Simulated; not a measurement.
Reaction (formal hydrolysis of a Ti–Cl bond): `[CH3][Ti-]1([OH])([Cl])[O]C=CC=[O+]1` + H₂O → `[CH3][Ti-]1([OH])([OH])[O]C=CC=[O+]1` + HCl

Computed with an electronic-structure code on PBE0-D4/def2-TZVP structures; ΔE is electronic, products minus reactants. CCSD(T)/CBS adds triple-zeta CCSD(T) − MP2 to the extrapolated MP2 energy (def2 sets, frozen cores). This one scheme is used for every species. Functionals use def2-TZVPP. For Ti outer-core shells are correlated without core-valence functions, which leaves a few kJ/mol of doubt a bond. Scalar relativity is left out up to krypton. One conformer a species, not always the lowest.

`[CH3][Ti-]1([OH])([Cl])[O]C=CC=[O+]1`:

Cartesian coordinates in Å:
```
C -0.204 -1.505 1.726
Ti -0.930 -0.658 -0.019
O -1.110 -1.912 -1.273
Cl -3.028 -0.519 0.771
O -0.950 1.290 -0.400
C -0.066 2.157 -0.676
C 1.286 1.902 -0.817
C 1.761 0.598 -0.701
O 1.055 -0.403 -0.420
H -0.949 -2.182 2.145
H 0.734 -2.025 1.536
H -0.036 -0.676 2.424
H -1.917 -2.358 -1.539
H -0.434 3.178 -0.820
H 1.965 2.706 -1.062
H 2.826 0.406 -0.875
```

H₂O:

Z-matrix (Å, degrees):
```
O
H 1 0.960
H 1 0.960 2 105.1
```

`[CH3][Ti-]1([OH])([OH])[O]C=CC=[O+]1`:

```xyz
17

C     1.125   -0.242    2.017
Ti    1.033   -0.004   -0.041
O     2.057   -1.262   -0.823
O     2.091    1.453   -0.138
O    -0.581   -1.245    0.024
C    -1.778   -1.171   -0.347
C    -2.352   -0.062   -0.962
C    -1.583    1.060   -1.222
O    -0.360    1.205   -0.934
H     0.873   -1.264    2.303
H     2.125    0.021    2.369
H     0.398    0.452    2.457
H     2.929   -1.067   -1.175
H     1.873    2.353   -0.383
H    -2.400   -2.057   -0.169
H    -3.393   -0.082   -1.252
H    -2.057    1.911   -1.725
```

HCl:

```xyz
2

Cl    0.395    0.500    0.055
H    -0.395   -0.500   -0.055
```

CCSD(T)/CBS gives +37.3 kJ/mol.

(1) Another level gave +33.2 kJ/mol. Which?
A. ωB97X-V/def2-TZVPP
B. CAM-B3LYP/def2-TZVPP
C. HF/def2-TZVPP
D. r2SCANh-D4/def2-TZVPP

Largest T1 diagnostic among the species: 0.023, so the coupled-cluster value is less sure than usual.

Results:

(1) D. r2SCANh-D4 33.2, CAM-B3LYP 23.3, HF/def2-TZVPP 37.3, ωB97X-V 28.3 kJ/mol.

Leaving LDA and LC-ωPBE aside and taking each functional with its dispersion term where it has one, the values, not all of them listed here, spread over 12.2 kJ/mol, from CAM-B3LYP-D4 to PBE-QIDH. From BLYP to BHLYP (50 % exact exchange), in def2-TZVPP and without D4, ΔE moves by +10.0 kJ/mol. The D4 term adds +3.2 kJ/mol with B3LYP and +1.7 kJ/mol with PBE0; it sums over pairs of atoms, weighted by their polarisabilities, and B3LYP, whose exchange is more repulsive, gets the larger term.

CCSD(T)/CBS has its own doubt, a few kJ/mol and more with outer-core shells, so smaller differences from it don't rank the levels.

B3LYP here is the variant with VWN-RPA as its local correlation; programs differ in this.

Wall-clock times of runs on species here (2 to 17 atoms): PBE0-D4/def2-TZVP vibrational analysis (3 runs), 0.8 s to 5 min each on 2 to 4 threads, plus one NVIDIA H100 GPU for one of the runs; r2SCANh-D4/def2-TZVPP single point (4 runs), 0.4 to 7.5 s each on 2 to 4 threads, plus one NVIDIA H100 GPU for 2 of the runs; CAM-B3LYP-D4/def2-TZVPP single point (4 runs), 0.25 to 9.5 s each on 2 to 4 threads, plus one NVIDIA H100 GPU for 2 of the runs; B3LYP-D4/def2-TZVPP single point (4 runs), 0.25 to 9.5 s each on 2 to 4 threads, plus one NVIDIA H100 GPU for 2 of the runs; LC-wPBE/def2-TZVPP single point (2 runs), 4.8 to 5.5 s each on one NVIDIA H100 GPU, with 4 threads; CCSD(T)/def2-TZVPP single point (4 runs), 0.25 to 47 s each on 2 to 4 threads, plus one NVIDIA H100 GPU for 2 of the runs. The processor was AMD EPYC 7R13 (where recorded). Some hosts and some GPUs were shared with other jobs. The program was a development build.
